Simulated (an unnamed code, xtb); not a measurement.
One start, two levels: F2H2OSi2, drawn as O=[Si](F)[SiH2]F.

```xyz
7

F      0.1042    -0.0967     2.1867
O     -1.2377     1.9291    -0.8040
F      1.1238     1.0938    -2.0274
Si    -0.0766     0.9322    -0.8543
Si     0.0280    -0.7353     0.6280
H      1.2282    -1.5447     0.3698
H     -1.1700    -1.5784     0.5012
```
Charge 0, spin multiplicity 1.

With GFN2-xTB as run in xtb 6.7.1 the first stationary point (very flat minimum (lowest mode 20 cm⁻¹; its symmetry is not resolved)) lies 37.24 kJ/mol below the start; the intended bonds are there; point group Cs.

### Question
What does PBE0/def2-TZVP, restricted (unnamed code) give from the same start?

### Answer
The same connectivity: the first stationary point (minimum) lies 47.1 kJ/mol below the start; the intended bonds are there; point group Cs.
Bonds (Å): F1–Si5 1.591, O2–Si4 1.509, F3–Si4 1.587, Si4–Si5 2.351, Si5–H6 1.481, Si5–H7 1.481; angles (°): O2–Si4–F3 125.4, O2–Si4–Si5 128.8, F3–Si4–Si5 105.8, F1–Si5–Si4 108.8, F1–Si5–H6 109.6, F1–Si5–H7 109.6, Si4–Si5–H6 108.9, Si4–Si5–H7 108.8, H6–Si5–H7 111.2. PBE0: Another start of this set ends 94.4 kJ/mol lower at this level (F[Si]1(F)O[SiH2]1; Cs). Bonds are judged by distance (1.2 times the sum of covalent radii, 1.32 for bridging hydrogen, 1.5 where pieces are held stiffly; atoms across a flat four-ring of two O, N, S or halogen bridges, and doubly bridged s-block atoms, are not joined).
